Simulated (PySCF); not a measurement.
`ClCBr`: ΔSCF against reference XPS values

The experiment to reproduce (core binding energies): C 1s of C2 293.46 eV [1]; C 1s of C2 293.46 eV [2]. Sources and the comparison follow the method.

Compound: CH2BrCl.
Atom-mapped SMILES: `[Cl:1][CH2:2][Br:3]`

Level of theory: delta-SCF UKS SCAN, pcX-2 on the ionised atom, pcseg-1 elsewhere, spin-free X2C in PySCF. Each binding energy is the total energy of the core-ionised species, with the hole localised on one atom, minus that of the ground state; both are solved self-consistently, so orbital relaxation is included.

| atom | environment | level | this calculation (eV) | reference (eV) | difference (eV) | source |
| --- | --- | --- | --- | --- | --- | --- |
| C2 | sp3 C–Cl carbon | C 1s | 293.73 | 293.46 | +0.27 | [1] |
| C2 | sp3 C–Cl carbon | C 1s | 293.73 | 293.46 | +0.27 | [2] |

[1] measured, gas; Thomas, Saethre, Boerve, Bozek, Huttula, Kukk, J. Phys. Chem. A 2004, 108, 4983 (carbon 1s photoelectron spectroscopy of halomethanes) Note: vertical.
[2] measured, gas; Wang, Chong, Molecules 2025, 30, 2887 (The role of exchange energy in modeling core-electron binding energies of strongly polar bonds) Note: vertical.

Task: How far is it from the measured entries?

Result: The one measured value differs by +0.27 eV, too little evidence for a typical error. The calculation is vertical and has no vibrational structure, and measured positions depend on the energy calibration.

Task: What does the calculation give for the levels without a reference value here?

Result: Cl1 Cl 1s 2829.20 eV; Cl1 Cl 2p3/2 206.61 eV.

The 2p values aren't plain energy differences: one relaxed spin-free 2p hole is combined with a matrix within the shell (ground-state 2p orbital-energy differences and spin–orbit coupling). 2p3/2, the mean of its two sublevels, lies a third of the splitting below the shell's mean and 2p1/2 two thirds above it; the statistical areas are 2:1. 2p1/2 minus 2p3/2 (ligand field included): Cl 1.65 eV. No level of bromine is listed. Geometry: PBE0-D3(BJ)/def2-SVP; no solvent, vibrations or thermal averaging.

Run time: the PySCF run behind this (5 atoms in its input) took 6.7 s on one thread of Intel Xeon Platinum 8259CL, with a peak memory of 0.35 GiB. The host was shared, so the time is rough.
